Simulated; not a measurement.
Consider the silylene loss: `CCO[SiH3]` → ethanol + `[SiH2]`.

Isolated molecules relaxed with PBE0-D4/def2-TZVP; ΔE leaves out vibrations. CCSD(T)/CBS adds triple-zeta CCSD(T) − MP2 to the extrapolated MP2 energy (def2 sets, frozen cores). This one scheme is used for every species. DFT in def2-TZVPP. B3LYP here is the variant with VWN-RPA as its local correlation; programs differ in this. One conformer a species, not always the lowest.

`CCO[SiH3]`:

Z-matrix (Å, degrees):
```
C
C 1 1.508
H 1 1.092 2 110.5
H 1 1.093 2 110.4 3 120.1
H 1 1.092 2 110.5 3 -119.9
O 2 1.416 1 109.3 3 59.9
H 2 1.098 1 110.3 3 -60.9
H 2 1.099 1 110.3 3 -179.2
Si 6 1.642 2 122.3 1 -180.0
H 9 1.491 6 111.0 2 59.9
H 9 1.481 6 106.6 2 -180.0
H 9 1.491 6 111.0 2 -59.9
```

`CCO`:

Z-matrix (Å, degrees):
```
C
C 1 1.513
H 1 1.092 2 110.6
H 1 1.093 2 110.8 3 120.4
H 1 1.095 2 111.1 3 -120.1
O 2 1.413 1 112.9 3 56.8
H 2 1.099 1 110.2 3 -178.8
H 2 1.093 1 110.3 3 -60.9
H 6 0.961 2 108.2 1 58.8
```

`[SiH2]`:

Z-matrix (Å, degrees):
```
Si
H 1 1.525
H 1 1.525 2 91.2
```

```csv
level,ΔE (kJ/mol),difference from CCSD(T)/CBS
BLYP-D4,309.9,-14.3
PBE0-D4,327.1,2.9
B3LYP-D4,321.6,-2.6
BHLYP-D4,336.0,11.8
CAM-B3LYP-D4,332.5,8.3
revPBE,292.5,-31.7
LC-ωPBE,336.6,12.4
CCSD(T)/def2-SVP,302.9,-21.3
HF/def2-TZVPP,320.2,-4.0
MP2/def2-QZVPP,344.6,20.4
CCSD(T)/CBS,324.2,0
```

**Question.** What do rigid-rotor, harmonic-oscillator terms from PBE0-D4/def2-TZVP frequencies (298.15 K, 1 bar) make of the CCSD(T)/CBS value? (An estimate is asked.)

**Answer.** The program gave: ΔZPE = -9.9 kJ/mol, ΔH = +318.6 kJ/mol, ΔS = 147 J/(mol·K), ΔG = +274.9 kJ/mol. Modes under 50 cm⁻¹ make the entropy rough.

Largest T1 diagnostic among the species: 0.014.

From BLYP to BHLYP (50 % exact exchange), in def2-TZVPP and without D4, ΔE moves by +32.0 kJ/mol. The D4 term adds +11.6 kJ/mol with B3LYP and +6.4 kJ/mol with PBE0; it sums over pairs of atoms, weighted by their polarisabilities, and B3LYP, whose exchange is more repulsive, gets the larger term.

CCSD(T)/CBS has its own doubt, a few kJ/mol and more with outer-core shells, so smaller differences from it don't rank the levels.

Wall times of runs on species here (3 to 12 atoms): BLYP-D4/def2-TZVPP single point (3 runs), 0.25 to 1.8 s each on 2 to 4 threads; CCSD(T)/def2-QZVPP single point, 2.1 s on 2 threads; BHLYP-D4/def2-TZVPP single point (3 runs), 0.3 to 2.5 s each on 2 to 4 threads; B3LYP-D4/def2-TZVPP single point (3 runs), 0.3 to 3.8 s each on 2 to 4 threads; MP2/def2-QZVPP single point (2 runs), 15 to 20 s each on 2 to 4 threads; PBE0-D4/def2-TZVP vibrational analysis (3 runs), 0.9 s to 2 min each on 2 to 4 threads. The processor was Arm Neoverse V1 (where recorded). Some hosts were shared with other jobs. The program was a development build.
